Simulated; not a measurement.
C4H16Si6, a cluster cut from zinc blende SiC (hydrogen-capped). Charge 0, multiplicity 3. Geometry PBE-D4/def2-SVP, that of the neutral singlet; atoms count from 1.

```
atom    x (Å)    y (Å)    z (Å)
 Si1  -0.4875   0.7277  -2.0277
 Si2   0.4205   2.0717   0.6417
 Si3  -2.1132   0.2453   0.5969
 Si4  -0.4215  -2.0713  -0.6421
 Si5   0.4882  -0.7292   2.0270
 Si6   2.1128  -0.2442  -0.5956
  C7  -1.0707   1.4943  -0.3878
  C8   0.5912  -0.7799  -1.6029
  C9   1.4827   0.5400   1.0185
 C10  -1.0053  -1.2539   0.9729
 H11   0.3093   1.7340  -2.8213
 H12  -1.6735   0.3056  -2.8598
 H13   1.2253   3.0899  -0.1284
 H14  -0.0462   2.7145   1.9249
 H15  -3.3170  -0.1813  -0.2070
 H16  -2.6028   0.8694   1.8808
 H17  -1.6073  -2.5210  -1.4601
 H18   0.4266  -3.2821  -0.3388
 H19   0.0241  -0.1188   3.3268
 H20   1.3465  -1.9275   2.3506
 H21   2.9330   0.7528  -1.3770
 H22   2.9866  -1.4365  -0.2919
 H23  -1.7048   2.3798  -0.6182
 H24   0.9417  -1.2418  -2.5533
 H25   2.3618   0.8596   1.6222
 H26  -1.6006  -1.9971   1.5496
```

At PBE0-D4/def2-SVP a singlet of charge 0 lies 6.89 eV below the triplet at the same geometry.

Question: Estimate the Mulliken populations from the PBE0/def2-SVP orbitals of the program.

Answer: 
```json
{"atom": "Si1", "charge (e)": "0.37", "spin (α − β)": "0.24"}
{"atom": "Si2", "charge (e)": "0.37", "spin (α − β)": "0.23"}
{"atom": "Si3", "charge (e)": "0.37", "spin (α − β)": "0.23"}
{"atom": "Si4", "charge (e)": "0.41", "spin (α − β)": "0.17"}
{"atom": "Si5", "charge (e)": "0.41", "spin (α − β)": "0.17"}
{"atom": "Si6", "charge (e)": "0.41", "spin (α − β)": "0.17"}
{"atom": "C7", "charge (e)": "-0.63", "spin (α − β)": "-0.04"}
{"atom": "C8", "charge (e)": "-0.66", "spin (α − β)": "0.09"}
{"atom": "C9", "charge (e)": "-0.66", "spin (α − β)": "0.09"}
{"atom": "C10", "charge (e)": "-0.66", "spin (α − β)": "0.09"}
{"atom": "H11", "charge (e)": "-0.02", "spin (α − β)": "0.00"}
{"atom": "H12", "charge (e)": "-0.02", "spin (α − β)": "0.00"}
{"atom": "H13", "charge (e)": "-0.02", "spin (α − β)": "0.00"}
{"atom": "H14", "charge (e)": "-0.02", "spin (α − β)": "0.00"}
{"atom": "H15", "charge (e)": "-0.02", "spin (α − β)": "0.00"}
{"atom": "H16", "charge (e)": "-0.02", "spin (α − β)": "0.00"}
{"atom": "H17", "charge (e)": "-0.06", "spin (α − β)": "0.06"}
{"atom": "H18", "charge (e)": "0.00", "spin (α − β)": "0.10"}
{"atom": "H19", "charge (e)": "-0.06", "spin (α − β)": "0.06"}
{"atom": "H20", "charge (e)": "0.00", "spin (α − β)": "0.10"}
{"atom": "H21", "charge (e)": "-0.06", "spin (α − β)": "0.06"}
{"atom": "H22", "charge (e)": "0.00", "spin (α − β)": "0.10"}
{"atom": "H23", "charge (e)": "0.14", "spin (α − β)": "0.06"}
{"atom": "H24", "charge (e)": "0.14", "spin (α − β)": "0.00"}
{"atom": "H25", "charge (e)": "0.14", "spin (α − β)": "0.00"}
{"atom": "H26", "charge (e)": "0.14", "spin (α − β)": "0.00"}
```
Mulliken values and Mayer orders depend strongly on the basis.

Question: Where does the spin sit?

Answer: Summed by element: Si 1.20, C 0.24, H 0.56, of 2 unpaired in all. Largest on single atoms: Si1 0.24, Si3 0.23, Si2 0.23.

Question: And the Mayer bond orders between bonded heavy atoms (over 0.3)?

Answer: Si1–C7 0.84 (1.90 Å); Si1–C8 0.81 (1.90 Å); Si2–C7 0.85 (1.90 Å); Si2–C9 0.81 (1.90 Å); Si3–C7 0.85 (1.90 Å); Si3–C10 0.81 (1.90 Å); Si4–C8 0.89 (1.90 Å); Si4–C10 0.89 (1.90 Å); Si5–C9 0.89 (1.90 Å); Si5–C10 0.89 (1.90 Å); Si6–C8 0.89 (1.90 Å); Si6–C9 0.89 (1.90 Å).
